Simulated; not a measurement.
Reactions of `[SnH3][CH2][SnH3]`.

Gas-phase electronic energies from the program, PBE0-D4/def2-TZVP geometries. CCSD(T)/CBS is the MP2 limit (def2-TZVPP, def2-QZVPP) plus CCSD(T) − MP2 in def2-TZVPP, frozen cores. This one scheme is used for every species. Functionals use def2-TZVPP. B3LYP here is the variant with VWN-RPA as its local correlation; programs differ in this. Elements past krypton have def2 core potentials. For Sn outer-core shells are correlated without core-valence functions, which leaves a few kJ/mol of doubt a bond. One conformer a species, not always the lowest.

| reaction | CCSD(T)/CBS(def2) (eV) |
| --- | --- |
| `[SnH3][CH2][SnH3]` + `F[SiH2]B[SiH3]` → `F[SiH2][SnH3]` + `[SiH3]B[CH2][SnH3]` | -0.90 |
| `[SnH3][CH2][SnH3]` + `CC(O)[SiH3]` → `O[CH]([SiH3])[SnH3]` + `C[CH2][SnH3]` | 0.33 |
| `[SnH3][CH2][SnH3]` + NH₃ → `[NH2][SnH3]` + `[CH3][SnH3]` | 0.01 |
| `[SnH3][CH2][SnH3]` + `O[SiH2][SiH]1CO1` → `[SnH3][SiH]1CO1` + `O[SiH2][CH2][SnH3]` | -0.58 |
| `[SnH3][CH2][SnH3]` + `CC=N` → `N=[CH][SnH3]` + `C[CH2][SnH3]` | 0.54 |
| `[SnH3][CH2][SnH3]` + `C#CC` → `CC#[C][SnH3]` + `[CH3][SnH3]` | -0.30 |
| `[SnH3][CH2][SnH3]` + `O=CO` → `O=C[O][SnH3]` + `[CH3][SnH3]` | ? |
| `[SnH3][CH2][SnH3]` + `N[SiH3]` → `[SiH3][NH][SnH3]` + `[CH3][SnH3]` | ? |

(1) Fill in the missing values. (Estimate.)

Largest T1 diagnostic: 0.017, for `O=C[O][SnH3]`.

Results:

(1) The program gave: `[SnH3][CH2][SnH3]` + `O=CO` → `O=C[O][SnH3]` + `[CH3][SnH3]`: -0.62 eV; `[SnH3][CH2][SnH3]` + `N[SiH3]` → `[SiH3][NH][SnH3]` + `[CH3][SnH3]`: -0.18 eV.

Wall times of runs on species here (4 to 13 atoms): PBE0-D4/def2-TZVPP single point (21 runs), 0.46 to 9.5 s each; PBE0-D4/def2-TZVP relaxation (21 runs), 2.4 s to 1.9 min each; CCSD(T)/def2-QZVPP single point (3 runs), 10 s to 8 min each; PBE0-D4/def2-TZVP vibrational analysis (17 runs), 7.5 s to 6.9 min each. They ran on 2 to 4 threads of various AMD EPYC, Arm Neoverse and Intel Xeon processors (where recorded). Some hosts were shared with other jobs. The program was a development build.
